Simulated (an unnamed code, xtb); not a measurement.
Reaction R1 + R2 + R3 → P1, each structure at its B3LYP-D3(BJ)/def2-TZVP stationary point, reached from a drawn start (curvature not checked).
R1: H4O4Si (SMILES O[Si](O)(O)O), charge 0, multiplicity 1.
R2: HF (SMILES F), charge 0, multiplicity 1.
R3, H2O (SMILES O) (charge 0, multiplicity 1):
```xyz
3

O      0.0000     0.0000     0.3896
H      0.0000     0.7650    -0.1949
H      0.0000    -0.7650    -0.1949
```
P1, FH7O5Si (SMILES F.O.O[Si](O)(O)O) (charge 0, multiplicity 1):
```xyz
14

O     -0.15146     1.33822    -0.20374
Si    -1.20698     0.07554     0.06465
O     -2.59237     0.80257     0.53681
O     -1.28459    -0.73363    -1.34787
O     -0.73326    -0.93986     1.22590
H     -0.29978     2.11144     0.34932
H     -3.20217     0.28619     1.06991
H     -1.40580    -0.22939    -2.15598
H      0.07830    -1.45962     1.08438
F      1.75823    -1.90143     0.59380
H      2.06362    -1.11581     0.11369
O      2.35332     0.23624    -0.59401
H      1.54193     0.78144    -0.51001
H      3.08111     0.74809    -0.22695
```

P less R. No zero-point or thermal terms. One arrangement of each flexible species, with no search for the lowest. No counterpoise correction.

Frozen-core correlation throughout. CBS(a, b) extrapolates the correlation energy as X⁻³ and adds the Hartree–Fock energy of set b.

Run with the unnamed code (Gaussian orbitals); xtb for the GFN methods. All values are computed, each at the level named.

Question: What is the computed reaction energy (MP2/CBS(aug-cc-pV(T+d)Z, aug-cc-pV(Q+d)Z) + ΔCCSD(T)/aug-cc-pV(D+d)Z)?

Answer: -86 kJ/mol

Question: What reaction energy does SVWN5/def2-TZVPPD give?

Answer: -142 kJ/mol

Question: Give the reaction energy at the level GFN2-xTB.

Answer: -92 kJ/mol

The unnamed code is a quantum-chemistry and plane-wave program.
